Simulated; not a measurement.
Results of a calculation; reference values are marked as such.
Li, configuration [He] 3s1 (not the ground configuration).

Code: a radial shooting solver on a logarithmic mesh with Libxc functionals. Model: non-relativistic Kohn-Sham, PBE, spin-unpolarised, spherical densities, point nucleus; without spin polarisation the odd electron is poorly described.

Energy parts (hartree):
| part | energy |
|---|---|
| total | -7.33750 |
| kinetic | 7.29278 |
| electron-nucleus | -16.50969 |
| Hartree | 3.59700 |
| exchange-correlation | -1.71760 |

Orbitals (lengths in bohr, moments of r in powers of bohr; r(90%) holds 90 % of the orbital's charge):
orbital  occ.  eigenvalue (hartree)   <1/r>   <r^4>  r(90%)
1s          2              -2.08544   2.679  0.5888    1.05
3s          1              -0.04768  0.1460   15420    13.7

The highest occupied level is 3s at -1.297 eV. The electron density at the nucleus is 13.9 e/bohr^3. The density falls to 0.001 e/bohr^3 at r = 2.14 bohr.

Timing: the calculation behind this took 0.04 s of wall time on one thread (processor not recorded).
